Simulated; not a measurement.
All-electron atom: the uranium ion U3+ in [Hg] 5f3 6p5 7p1 (not the ground configuration). Method: scalar-relativistic Kohn-Sham, MS2 meta-GGA, spin-unpolarised, spherical densities, finite nucleus; meta-GGA in the generalised Kohn-Sham scheme; Fermi nuclear charge, rms radius 5.8571 fm; computed with a radial shooting solver on a logarithmic mesh with Libxc functionals.

X-ray form factor f0, the Fourier transform of the density (f0(0) = 89):

| sin(theta)/lambda (1/angstrom) | f0 (electrons) |
|---|---|
| 0.05 | 87.869 |
| 0.1 | 84.973 |
| 0.15 | 81.188 |
| 0.2 | 77.059 |
| 0.25 | 72.847 |
| 0.3 | 68.754 |
| 0.4 | 61.440 |
| 0.5 | 55.368 |
| 0.6 | 50.206 |
| 0.8 | 41.797 |
| 1 | 35.383 |
| 1.25 | 29.199 |
| 1.5 | 24.279 |
| 2 | 17.597 |

Time and hardware: the run behind this took 0.21 s of wall time on one thread (processor not recorded).
